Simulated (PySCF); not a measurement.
**How exact exchange moves a shielding**

Molecule: `C=[N][AlH2-][AsH3+]`, CH$_{7}$AlAsN.

Mapped SMILES: `[CH2:1]=[N:2][AlH2-:3][AsH3+:4]`. Hydrogens are named by the atom that carries them.

GIAO shieldings (ppm, equivalent atoms averaged) in PySCF on the PBE0-D3(BJ)/def2-SVP geometry, basis pcSseg-2, gas phase, non-relativistic:

```tsv
functional	exact exchange (%)	σ(C1)	σ(Al3)
BLYP	0	9.2	426.7
BP86	0	11.4	431.0
PBE	0	10.8	430.9
PBE0	25	15.3	443.9
mPW1PW91	25	15.1	444.2
BHandHLYP	50	18.8	452.2
HF	100	32.1	483.4
```

**Question.** Fit each shielding as a line in the percentage of exact exchange.

**Answer.** σ(C1) = 10.1 + 0.21 x (rms 1.0 ppm); σ(Al3) = 429.6 + 0.53 x (rms 2.1 ppm). The functionals also differ in their semilocal parts, which the line can't hold; Hartree–Fock has no correlation at all.

**Question.** What does the line predict for B3LYP (20 %), and what does the run give?

**Answer.** σ(C1): 14.3 predicted, 12.6 computed; σ(Al3): 440.2 predicted, 436.7 computed ppm.

Timing: 8 timed runs behind this (inputs of 11 atoms) took 19 to 38 s of wall time each (median 36 s), on one thread of Arm Neoverse V2 (where recorded). Of these: HF/pcSseg-2 NMR shielding, 19 s; BP86/pcSseg-2 NMR shielding, 38 s. Each time covers all that its run computed. Some hosts were shared with other jobs.
